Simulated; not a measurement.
The numbers below are computed, except where a source is named.
Coherent X-ray form factor from a spherical all-electron density. Code: a radial shooting solver on a logarithmic mesh with Libxc functionals. Model: non-relativistic Kohn-Sham, LDA (Slater exchange, Perdew-Wang correlation), spin-unpolarised, spherical densities, point nucleus.

sin(theta)/lambda (1/angstrom),f0 (electrons)
0.05,52.932
0.1,52.730
0.15,52.395
0.2,51.932
0.25,51.345
0.3,50.641
0.4,48.912
0.5,46.816
0.6,44.436
0.8,39.172
1,33.793
1.25,27.699
1.5,22.822
2,16.754

The species is in the configuration that NIST lists as its ground one. Which atom or ion scatters so?

Answer. The uranium ion U39+, [Kr] 4d10 4f7. Extrapolating in s^2 from the first two rows gives f0(0) = 53.0, near the electron count 53; among species with that count, the fall with angle is slower the higher Z, and the table is that of Z = 92.

The calculation behind this took 0.1 s of wall time on one thread (processor not recorded).
